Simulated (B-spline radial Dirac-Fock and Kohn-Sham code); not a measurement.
**EELS cross sections of the Np M1 (3s) edge**

System: neutral neptunium, configuration [Rn] 5f4 6d1 7s2. Method: the first Born approximation with generalised oscillator strengths from a Dirac-Hartree-Slater potential (longitudinal and transverse terms; continuum final states only, so no white lines or fine structure). Computed with a radial B-spline solver. The edge is taken at 5739.0 eV (tabulated value).

Edge shape dσ/dE in barn per eV:

```
E − edge (eV)  60 kV, 5 mrad  80 kV, 10 mrad  80 kV, 50 mrad
            1       0.000237         0.00128          0.0205
            3       0.000232         0.00125          0.0201
            6       0.000227         0.00122          0.0198
           10       0.000224         0.00120          0.0196
           15       0.000222         0.00119          0.0195
           20       0.000222         0.00119          0.0195
           30       0.000222         0.00119          0.0195
           40       0.000221         0.00118          0.0194
           50       0.000219         0.00117          0.0192
           65       0.000216         0.00116          0.0190
           80       0.000214         0.00115          0.0189
          100       0.000211         0.00113          0.0187
          125       0.000207         0.00111          0.0184
          150       0.000203         0.00109          0.0181
          200       0.000196         0.00105          0.0175
          250       0.000189         0.00101          0.0170
          300       0.000182        0.000980          0.0165
```

For the first setting the maximum lies 1 eV above the edge. The intensity 300 eV above the edge is 77 % of the maximum.
